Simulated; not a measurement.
Bk3+, 94 electrons, occupied as [Rn] 5f8.

Calculated with a radial shooting solver on a logarithmic mesh with Libxc functionals: Dirac Kohn-Sham, BLYP, spin-unpolarised, spherical densities, point nucleus; open shells fill j = l - 1/2 first.

Energy parts (eV):
part                       energy
total                  -876998.50
kinetic                1112345.68
electron-nucleus      -2296705.02
Hartree                 321776.70
exchange-correlation    -14415.86

Orbitals (lengths in bohr, moments of r in powers of bohr; r(max) is where P^2 peaks):
\begin{tabular}{lrrrrrr}
orbital & occ. & eigenvalue (eV) & <r^2> & r(max) & <r^4> & small-component weight \\ \hline
1s1/2 & 2 & -132048.7 & 0.0002239 & 0.007332 & 1.462e-07 & 1.45e-01 \\
2s1/2 & 2 & -25190.44 & 0.003270 & 0.04463 & 0.00001930 & 3.45e-02 \\
2p1/2 & 2 & -24320.86 & 0.002228 & 0.03136 & 0.00001088 & 3.46e-02 \\
2p3/2 & 4 & -19317.16 & 0.003388 & 0.04098 & 0.00002260 & 2.86e-02 \\
3s1/2 & 2 & -6485.054 & 0.02122 & 0.1264 & 0.0006859 & 1.19e-02 \\
3p1/2 & 2 & -6091.868 & 0.01897 & 0.1167 & 0.0005768 & 1.19e-02 \\
3p3/2 & 4 & -4922.768 & 0.02503 & 0.1356 & 0.0009810 & 1.01e-02 \\
3d3/2 & 4 & -4317.642 & 0.01865 & 0.1038 & 0.0006120 & 9.99e-03 \\
3d5/2 & 6 & -4088.283 & 0.02024 & 0.1088 & 0.0007098 & 9.56e-03 \\
4s1/2 & 2 & -1722.583 & 0.09731 & 0.2806 & 0.01356 & 4.42e-03 \\
4p1/2 & 2 & -1543.125 & 0.09648 & 0.2762 & 0.01364 & 4.31e-03 \\
4p3/2 & 4 & -1230.201 & 0.1228 & 0.3124 & 0.02192 & 3.62e-03 \\
4d3/2 & 4 & -950.0418 & 0.1205 & 0.2993 & 0.02228 & 3.41e-03 \\
4d5/2 & 6 & -893.7015 & 0.1286 & 0.3094 & 0.02530 & 3.25e-03 \\
4f5/2 & 6 & -524.6574 & 0.1186 & 0.2598 & 0.02462 & 2.91e-03 \\
4f7/2 & 8 & -509.3294 & 0.1224 & 0.2642 & 0.02616 & 2.84e-03 \\
5s1/2 & 2 & -412.4510 & 0.4042 & 0.5748 & 0.2284 & 1.50e-03 \\
5p1/2 & 2 & -340.1162 & 0.4341 & 0.5885 & 0.2680 & 1.39e-03 \\
5p3/2 & 4 & -261.2741 & 0.5530 & 0.6615 & 0.4358 & 1.14e-03 \\
5d3/2 & 4 & -156.2753 & 0.6788 & 0.7049 & 0.6924 & 9.34e-04 \\
5d5/2 & 6 & -144.5393 & 0.7284 & 0.7281 & 0.7990 & 8.79e-04 \\
5f5/2 & 6 & -31.9139 & 1.612 & 0.8841 & 5.270 & 4.54e-04 \\
5f7/2 & 2 & -30.3487 & 1.710 & 0.9019 & 6.000 & 4.33e-04 \\
6s1/2 & 2 & -81.6292 & 1.935 & 1.208 & 5.356 & 3.69e-04 \\
6p1/2 & 2 & -60.0872 & 2.392 & 1.310 & 8.425 & 2.97e-04 \\
6p3/2 & 4 & -47.1174 & 3.234 & 1.510 & 15.46 & 2.19e-04 \\
6d3/2 & 0 & -23.8029 & 6.311 & 1.988 & 62.42 & 1.08e-04 \\
6d5/2 & 0 & -22.8101 & 6.826 & 2.076 & 72.58 & 9.88e-05 \\
7s1/2 & 0 & -23.8235 & 10.38 & 2.832 & 150.1 & 7.22e-05 \\
\end{tabular}

The highest occupied level is 5f7/2 at -30.349 eV. Summed over all electrons, <r^2> = 49.88 bohr^2, which gives a Langevin (diamagnetic) susceptibility term of -39.5 x 10^-6 cm^3/mol. The density falls to 0.001 e/bohr^3 at r = 3.44 bohr.

Timing: the calculation behind this took 0.31 s (wall time) on one thread (processor not recorded).
